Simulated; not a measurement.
The iridium ion Ir3+, 74 electrons, occupied as [Xe] 4f14 5d6. Calculated with a radial shooting solver on a logarithmic mesh with Libxc functionals: Dirac Kohn-Sham, PBE, spin-unpolarised, spherical densities, finite nucleus; open shells fill j = l - 1/2 first; Fermi nuclear charge, rms radius 5.4032 fm.

Radial electron density D(r) = 4 pi r^2 rho(r):

r (bohr),D(r) (e/bohr)
0.00154,17.74
0.001778,21.71
0.002054,26.41
0.002372,31.91
0.002717,37.89
0.003138,45.06
0.003624,53.06
0.004185,61.76
0.004834,70.96
0.005582,80.30
0.006396,88.85
0.007386,97.06
0.00853,103.8
0.009851,108.5
0.01138,110.6
0.01314,110.0
0.01517,107.2
0.01739,103.3
0.02008,99.50
0.02319,97.83
0.02678,100.1
0.03093,107.0
0.03572,118.0
0.04092,129.5
0.04726,139.1
0.05458,142.2
0.06303,137.2
0.07279,126.2
0.08407,115.3
0.09631,111.0
0.1112,115.8
0.1285,126.0
0.1484,131.9
0.1713,125.1
0.1979,105.6
0.2267,84.52
0.2618,71.51
0.3024,72.59
0.3492,80.67
0.4033,83.66
0.4657,75.12
0.5379,58.32
0.6162,42.05
0.7117,29.78
0.8219,23.17
0.9492,19.55
1.096,16.36
1.266,12.68
1.45,9.092
1.675,5.808
1.935,3.377
2.234,1.782
2.58,0.8413
2.98,0.3458
3.414,0.1270
3.943,0.03545
4.553,0.007563
5.259,0.001179

D(r) has 4 maxima, at r = 0.0118, 0.0537, 0.150, 0.391 bohr, and minima at 0.0232, 0.0963, 0.277 bohr, inside which lie 2.03, 11.09, 29.97 electrons.

The run behind this took 0.19 s of wall time on one thread (processor not recorded).
